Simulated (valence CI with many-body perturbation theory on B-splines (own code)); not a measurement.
**Ladder of approximations for Ra15+**

Computed by relativistic CI+MBPT: five valence electrons over a frozen Dirac-Fock core [Xe] 4f14, radial functions for each j: 7 s, 7 p, 8 d, 6 f, 4 g, 1 h, with the one-electron correlation potential Σ1, the two-electron term Σ2, the three-electron term Σ3, Breit, model QED; selected CI, second order for the rest (own B-spline code, finite nucleus).

No measured spectrum was set against this ion. As an estimate, terms of the open shell hold to 2 to 4 % of their energy, and close levels can change places. Among the levels kept, up to 320 cm⁻¹ of a level comes from second order outside the variational space, and about a tenth of that is noise between levels of different J, which matters for small intervals. The list stops below the first excitations out of the core. Only levels of the ground parity were solved; by the run's estimate the other parity begins above the list, which can be wrong where configurations are misplaced.

Each rung adds one term. CI alone is the Dirac-Coulomb CI over the frozen core; QED comes last and gives the full result, which names the levels. Energies are above (5d3/2^4 5d5/2) J=5/2 on the same rung, in cm⁻¹. A blank means that the level has no clear partner on that rung.

Levels are named by their leading jj configuration (3d3/2^4 stands for four electrons in 3d with j = 3/2), which in mixed levels can hold well under half, so a name can repeat and another be missing. Letters in brackets count levels of one name in rising energy.

```csv
Level,CI alone,+ Σ1,+ Σ2,+ Σ3,+ Breit,Full
(5d3/2^3 5d5/2^2) J=5/2 [a],36017,36868,37024,37189,36486,36599
(5d3/2^3 5d5/2^2) J=7/2 [a],56004,56940,56117,55873,55123,55240
(5d3/2^3 5d5/2^2) J=3/2 [a],56815,57751,58046,57649,56948,57065
(5d3/2^3 5d5/2^2) J=11/2,61023,62007,60317,60131,59274,59393
(5d3/2^3 5d5/2^2) J=9/2,65856,66889,65453,65154,64310,64436
(5d3/2^3 5d5/2^2) J=5/2 [b],67829,68944,68377,67997,67110,67248
(5d3/2^3 5d5/2^2) J=1/2,69935,71054,71544,71056,70220,70359
(5d3/2^3 5d5/2^2) J=7/2 [b],78108,79138,77803,76952,76162,76286
(5d3/2^2 5d5/2^3) J=5/2 [a],90916,92711,93690,93501,92082,92312
(5d3/2^3 5d5/2^2) J=3/2 [b],94009,95277,96222,95482,94556,94711
(5d3/2^2 5d5/2^3) J=7/2 [a],101852,103831,103660,103345,101744,101995
(5d3/2^2 5d5/2^3) J=11/2,105970,107987,106587,106410,104738,104990
(5d3/2^2 5d5/2^3) J=9/2 [a],108119,110095,109292,108921,107310,107557
(5d3/2^2 5d5/2^3) J=1/2 [a],109117,111179,111805,111347,109767,110027
(5d3/2^2 5d5/2^3) J=13/2,116000,118076,115878,115596,113823,114078
(5d3/2^2 5d5/2^3) J=3/2 [a],112018,114063,115977,115410,113819,114079
(5d3/2^2 5d5/2^3) J=5/2 [b],116026,118059,118094,117491,115899,116153
(5d3/2^2 5d5/2^3) J=9/2 [b],125633,127688,128025,127313,125664,125920
(5d3/2^2 5d5/2^3) J=7/2 [b],129299,131385,130416,129561,127880,128138
(5d3/2^2 5d5/2^3) J=5/2 [c],129211,131280,131972,131147,129563,129821
(5d3/2^2 5d5/2^3) J=3/2 [b],135158,137144,136587,134916,133397,133641
(5d3/2^2 5d5/2^3) J=1/2 [b],139621,141679,141982,140709,139137,139395
(5d3/2^2 5d5/2^3) J=7/2 [c],140333,142471,142773,141747,140063,140327
(5d3/2^2 5d5/2^3) J=9/2 [c],153009,155227,154418,153278,151552,151822
(5d3/2 5d5/2^4) J=5/2 [a],153472,156482,159056,158359,155970,156357
(5d3/2 5d5/2^4) J=7/2 [a],167305,170422,172262,171396,168901,169297
(5d3/2^2 5d5/2^3) J=3/2 [c],,174043,175362,174043,172120,172443
(5d3/2 5d5/2^4) J=11/2,173031,176189,176891,176199,173613,174011
(5d3/2^2 5d5/2^3) J=5/2 [d],175418,177879,178601,177020,175193,175491
(5d3/2 5d5/2^4) J=3/2 [a],,178823,178856,177288,175307,175625
(5d3/2 5d5/2^4) J=9/2,184262,187318,187497,186255,183793,184178
```

(1) How does the ionisation energy move along the ladder, and which term matters most?

Results:

(1) CI alone 321.07, + Σ1 322.90, + Σ2 324.72, + Σ3 324.75, + Breit 324.71, + QED 324.73 eV. The largest step is Σ1, 1.83 eV, with Σ2 about as large (1.82). NIST lists 324 ± 3 eV (theoretical).

The calculation behind this took 6.5 min on one thread of Intel Xeon 6975P-C (Granite Rapids). The host was shared with other jobs, which can slow a run.
